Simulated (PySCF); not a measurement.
H3B3Cl2N3, charge +1, singlet, at a GFN2-xTB geometry (a state made from the parent by changing its charge); DF-PBE0/pcseg-1 run with PySCF.

Here is a job for PySCF.
```python
from pyscf import gto, scf, dft

mol = gto.M(
    atom='''
Cl   -2.73072671    0.82234927    0.34660235
B    -1.27096731    0.05406610    0.02701600
N    -1.29475643   -1.33089952   -0.53880789
B    -0.05552587   -1.78948111   -0.73099154
N     1.21020199   -1.39411078   -0.57434133
B     1.27233114   -0.01011264   -0.00906130
Cl    2.77744721    0.68335351    0.26846757
N     0.01900471    0.61248138    0.25019471
H    -2.19207396   -1.76248352   -0.71168277
H     2.07935311   -1.87027065   -0.77227399
H     0.04813061    1.55114757    0.63363382
''',
    basis='pcseg-1',
    charge=1,
    verbose=4,
)

mf = dft.RKS(mol)
mf.xc = 'pbe0'
mf = mf.density_fit(auxbasis='def2-universal-jkfit')
mf.kernel()
mf.analyze()
```

Output, abridged:

```
PySCF version 2.14.0

[INPUT] verbose = 4
[INPUT] num. atoms = 11
[INPUT] num. electrons = 72
[INPUT] charge = 1
[INPUT] spin (= nelec alpha-beta = 2S) = 0
[INPUT] symmetry False subgroup None
[INPUT] Mole.unit = angstrom
[INPUT] Symbol           X                Y                Z      unit          X                Y                Z       unit  Magmom
[INPUT]  1 Cl    -2.730726710000   0.822349270000   0.346602350000 AA   -5.160325602935   1.554014899036   0.654983515631 Bohr   0.0
[INPUT]  2 B     -1.270967310000   0.054066100000   0.027016000000 AA   -2.401780129175   0.102170121623   0.051052840981 Bohr   0.0
[INPUT]  3 N     -1.294756430000  -1.330899520000  -0.538807890000 AA   -2.446735050720  -2.515035592115  -1.018199345855 Bohr   0.0
[INPUT]  4 B     -0.055525870000  -1.789481110000  -0.730991540000 AA   -0.104928687128  -3.381629202983  -1.381373809974 Bohr   0.0
[INPUT]  5 N      1.210201990000  -1.394110780000  -0.574341330000 AA    2.286950316504  -2.634487561504  -1.085347815718 Bohr   0.0
[INPUT]  6 B      1.272331140000  -0.010112640000  -0.009061300000 AA    2.404357394356  -0.019110119996  -0.017123375333 Bohr   0.0
[INPUT]  7 Cl     2.777447210000   0.683353510000   0.268467570000 AA    5.248614552337   1.291350980160   0.507330180627 Bohr   0.0
[INPUT]  8 N      0.019004710000   0.612481380000   0.250194710000 AA    0.035913696977   1.157422064596   0.472799479715 Bohr   0.0
[INPUT]  9 H     -2.192073960000  -1.762483520000  -0.711682770000 AA   -4.142419429191  -3.330611151859  -1.344885522872 Bohr   0.0
[INPUT] 10 H      2.079353110000  -1.870270650000  -0.772273990000 AA    3.929407894163  -3.534299307312  -1.459386334225 Bohr   0.0
[INPUT] 11 H      0.048130610000   1.551147570000   0.633633820000 AA    0.090953671108   2.931244086085   1.197394383062 Bohr   0.0

nuclear repulsion = 434.605234013049
number of shells = 30
number of NR pGTOs = 259
number of NR cGTOs = 135
basis = pcseg-1
ecp = {}

******** <class 'pyscf.df.df_jk.DFRKS'> ********
method = DFRKS
initial guess = minao
damping factor = 0
level_shift factor = 0
DIIS = <class 'pyscf.scf.diis.CDIIS'>
diis_start_cycle = 1
diis_space = 8
diis_damp = 0
SCF conv_tol = 1e-09
SCF conv_tol_grad = None
SCF max_cycles = 50
direct_scf = False
XC library pyscf.dft.libxc version 7.1.2
    S. Lehtola, C. Steigemann, M. J. T. Oliveira, and M. A. L. Marques,  SoftwareX 7, 1–5 (2018)
XC functionals = pbe0
    C. Adamo and V. Barone,  J. Chem. Phys. 110, 6158 (1999)
    M. Ernzerhof and G. E. Scuseria,  J. Chem. Phys. 110, 5029 (1999)
radial grids:
    Treutler-Ahlrichs [JCP 102, 346 (1995); DOI:10.1063/1.469408] (M4) radial grids

becke partition: Becke, JCP 88, 2547 (1988); DOI:10.1063/1.454033
pruning grids: <function nwchem_prune>
grids dens level: 3
symmetrized grids: False
atomic radii adjust function: <function treutler_atomic_radii_adjust>
small_rho_cutoff = 0
Set gradient conv threshold to 3.16228e-05
Initial guess from minao.
tot grids = 151032
******** <class 'pyscf.df.df.DF'> ********
auxbasis = def2-universal-jkfit
init E= -1162.08719935603
  HOMO = -0.339041836726118  LUMO = -0.12153876684958  gap/eV = 5.91856
cycle= 1 E= -1160.29272089853  delta_E= 1.79  |g|= 0.441  |ddm|= 3.65
  HOMO = -0.46192900239063  LUMO = -0.34595783802768  gap/eV = 3.15574
cycle= 2 E= -1160.28544976656  delta_E= 0.00727  |g|= 0.502  |ddm|= 0.942
  HOMO = -0.496519052190195  LUMO = -0.304939416333711  gap/eV = 5.21315
cycle= 3 E= -1160.34711148383  delta_E= -0.0617  |g|= 0.042  |ddm|= 0.478
  HOMO = -0.49349017980135  LUMO = -0.301336450710017  gap/eV = 5.22877
cycle= 4 E= -1160.34738694277  delta_E= -0.000275  |g|= 0.0228  |ddm|= 0.0538
  HOMO = -0.493751522286062  LUMO = -0.301672274586871  gap/eV = 5.22674
cycle= 5 E= -1160.34752869531  delta_E= -0.000142  |g|= 0.00497  |ddm|= 0.0302
  HOMO = -0.493370069440171  LUMO = -0.301372817774775  gap/eV = 5.22451
cycle= 6 E= -1160.34753463596  delta_E= -5.94e-06  |g|= 0.00103  |ddm|= 0.00531
  HOMO = -0.493505725075823  LUMO = -0.301533664781046  gap/eV = 5.22383
cycle= 7 E= -1160.34753487516  delta_E= -2.39e-07  |g|= 0.000418  |ddm|= 0.00117
  HOMO = -0.493487551788708  LUMO = -0.301520545437492  gap/eV = 5.22369
cycle= 8 E= -1160.34753491325  delta_E= -3.81e-08  |g|= 8.35e-05  |ddm|= 0.000343
  HOMO = -0.493487414842173  LUMO = -0.301505842652635  gap/eV = 5.22408
cycle= 9 E= -1160.34753491498  delta_E= -1.73e-09  |g|= 1.96e-05  |ddm|= 9.66e-05
  HOMO = -0.493486516451719  LUMO = -0.301510043423665  gap/eV = 5.22395
cycle= 10 E= -1160.3475349151  delta_E= -1.18e-10  |g|= 5.14e-06  |ddm|= 2.57e-05
  HOMO = -0.493487413919312  LUMO = -0.301508924669886  gap/eV = 5.22400
Extra cycle  E= -1160.3475349151  delta_E= -2.27e-13  |g|= 5.5e-06  |ddm|= 1.23e-05
converged SCF energy = -1160.3475349151
**** SCF Summaries ****
Total Energy =                       -1160.347534915097185
Nuclear Repulsion Energy =             434.605234013049028
One-electron Energy =                -2446.464963966899631
Two-electron Energy =                  851.512195038753362
Two-electron Coulomb Energy =          941.438547269420724
DFT Exchange-Correlation Energy =      -89.926352230667334
HOMO-LUMO gap [eV] =                     5.224000778502565
**** MO energy ****
MO #1   energy= -101.846535820708  occ= 2
MO #2   energy= -101.846534745471  occ= 2
MO #3   energy= -14.6168670103195  occ= 2
MO #4   energy= -14.61685323712    occ= 2
MO #5   energy= -14.5762729624549  occ= 2
MO #6   energy= -9.68799764028754  occ= 2
MO #7   energy= -9.68799635437991  occ= 2
MO #8   energy= -7.42702848579416  occ= 2
MO #9   energy= -7.42702659971465  occ= 2
MO #10  energy= -7.42081320246274  occ= 2
MO #11  energy= -7.42081269492791  occ= 2
MO #12  energy= -7.41944468667464  occ= 2
MO #13  energy= -7.41944089441166  occ= 2
MO #14  energy= -7.10603057668711  occ= 2
MO #15  energy= -7.05295731602192  occ= 2
MO #16  energy= -7.05294869688326  occ= 2
MO #17  energy= -1.17820442884599  occ= 2
MO #18  energy= -1.13501065800277  occ= 2
MO #19  energy= -1.09787778205107  occ= 2
MO #20  energy= -1.0399397382432   occ= 2
MO #21  energy= -1.03363002341241  occ= 2
MO #22  energy= -0.825445634289167 occ= 2
MO #23  energy= -0.771861204732077 occ= 2
MO #24  energy= -0.768908414094544 occ= 2
MO #25  energy= -0.751846515490637 occ= 2
MO #26  energy= -0.69287288553161  occ= 2
MO #27  energy= -0.672509826022919 occ= 2
MO #28  energy= -0.63965644357926  occ= 2
MO #29  energy= -0.621189999103898 occ= 2
MO #30  energy= -0.602028526684186 occ= 2
MO #31  energy= -0.562668502294612 occ= 2
MO #32  energy= -0.549670564598435 occ= 2
MO #33  energy= -0.515436749354461 occ= 2
MO #34  energy= -0.505749143624758 occ= 2
MO #35  energy= -0.502096941670141 occ= 2
MO #36  energy= -0.493487413919312 occ= 2
MO #37  energy= -0.301508924669886 occ= 0
MO #38  energy= -0.184680200714637 occ= 0
MO #39  energy= -0.181060506458313 occ= 0
MO #40  energy= -0.131986105693203 occ= 0
MO #41  energy= -0.0902798053414485 occ= 0
MO #42  energy= -0.0887002358862186 occ= 0
MO #43  energy= -0.0730943873900971 occ= 0
MO #44  energy= -0.0603241392708358 occ= 0
 ** Mulliken pop on meta-lowdin orthogonal AOs  **
 ** Mulliken pop  **
 ** Mulliken atomic charges  **
charge of    0Cl =      0.03224
charge of    1B =      0.26446
charge of    2N =     -0.34975
charge of    3B =      0.57559
charge of    4N =     -0.34975
charge of    5B =      0.26447
charge of    6Cl =      0.03224
charge of    7N =     -0.35057
charge of    8H =      0.30132
charge of    9H =      0.30132
charge of   10H =      0.27842

WARN: System has nonzero charge 1; the dipole moment is origin-dependent.
Location of origin: [0. 0. 0.]

Dipole moment(X, Y, Z, Debye): -0.17379, -5.60068, -2.28781
```
